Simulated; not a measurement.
One change: `[CH3][AlH][C](=O)S` becomes `BNC(=O)S`.

PBE0-D4/def2-TZVP geometries, multiplicity 1. Each molecule was computed in one conformer, which needn't be the lowest.

```
                                          property  `[CH3][AlH][C](=O)S`
size of the dipole moment (ωB97M-V/def2-TZVPP) / D                  3.69
                LUMO energy (PBE0/def2-TZVPP) / eV                 -2.25
  size of the dipole moment (B3LYP/def2-TZVPP) / D                  3.64
                 LUMO energy (PBE/def2-TZVPP) / eV                 -3.07
               LUMO energy (B3LYP/def2-TZVPP) / eV                 -2.47
    size of the dipole moment (PBE/def2-TZVPP) / D                  3.47
```

What does the change do to each property? (Estimate.)

The program gave:
```csv
property,`BNC(=O)S`,shift
size of the dipole moment (ωB97M-V/def2-TZVPP) / D,2.44,-1.25
LUMO energy (PBE0/def2-TZVPP) / eV,-1.43,0.82
size of the dipole moment (B3LYP/def2-TZVPP) / D,2.43,-1.21
LUMO energy (PBE/def2-TZVPP) / eV,-2.41,0.66
LUMO energy (B3LYP/def2-TZVPP) / eV,-1.65,0.82
size of the dipole moment (PBE/def2-TZVPP) / D,2.32,-1.15
```

With PBE0 the HOMO falls by 1.40 eV and the LUMO rises by 0.82 eV, so the gap widens by about 2.22 eV. PBE moves the HOMO by -1.31 eV and ωB97M-V by -1.44 eV. Dipoles are sizes alone; their direction can turn.

B3LYP here is the variant with VWN-RPA as its local correlation; programs differ in this.

Positive LUMOs are unbound, so they and the gaps depend on the basis.

Wall-clock times of runs on species here (9 to 10 atoms): PBE0-D4/def2-TZVPP single point (2 runs), 2.2 to 3.1 s each on 2 to 4 threads; B97M-V/def2-TZVPP single point, 5.5 s on 2 threads; PBE0-D4/def2-TZVP relaxation (2 runs), 24 to 93 s each on 2 to 4 threads; PBE0-D4/def2-TZVP vibrational analysis, 1.7 min on 2 threads. They ran on Arm Neoverse V1 or Intel Xeon Platinum 8559C. The hosts were shared, so the times are rough. The program was a development build.
